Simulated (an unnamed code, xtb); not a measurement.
One start, two levels: [TaCl4]+ (intended: SMILES [Cl][Ta+]([Cl])([Cl])[Cl]), positions of Ta1 and Cl3 exchanged.

```xyz
5

Ta     0.1694     1.8606     1.1368
Cl     0.1038     0.4403    -2.1380
Cl    -0.0012    -0.0011    -0.0001
Cl    -1.9112    -0.9620     0.4544
Cl     1.6392    -1.3379     0.5468
```
Charge +1, spin multiplicity 1.

With GFN2-xTB (xtb) the first stationary point (minimum) lies 151.9 kcal/mol below the start; it rearranges (relative to the intended bonds: lost Ta1–Cl4; formed Cl3–Cl4); point group Cs.

Problem. What does PBE0/def2-TZVP with def2 ECPs, restricted (unnamed code) give from the same start?

Solution. A different structure: the first stationary point (minimum) lies 397.5 kcal/mol below the start; the intended bonds are there; point group Td.
Distances (Å): Ta1–Cl2 2.209, Ta1–Cl3 2.209, Ta1–Cl4 2.209, Ta1–Cl5 2.209; angles (°): Cl2–Ta1–Cl3 109.5, Cl2–Ta1–Cl4 109.5, Cl2–Ta1–Cl5 109.5, Cl3–Ta1–Cl4 109.5, Cl3–Ta1–Cl5 109.5, Cl4–Ta1–Cl5 109.5. Spin–orbit coupling is left out, which matters for heavy atoms.
GFN2-xTB: The multiplicity was held at 1; other spin states were not compared, and one may lie lower.
PBE0: Ta1 moves into the centre and pushes Cl3 out through the face of the other three chlorines (RMSD 1.79 Å from the start). Bonds are judged by distance (1.2 times the sum of covalent radii, 1.32 for bridging hydrogen, 1.5 where pieces are held stiffly; atoms across a flat four-ring of two O, N, S or halogen bridges, and doubly bridged s-block atoms, are not joined).
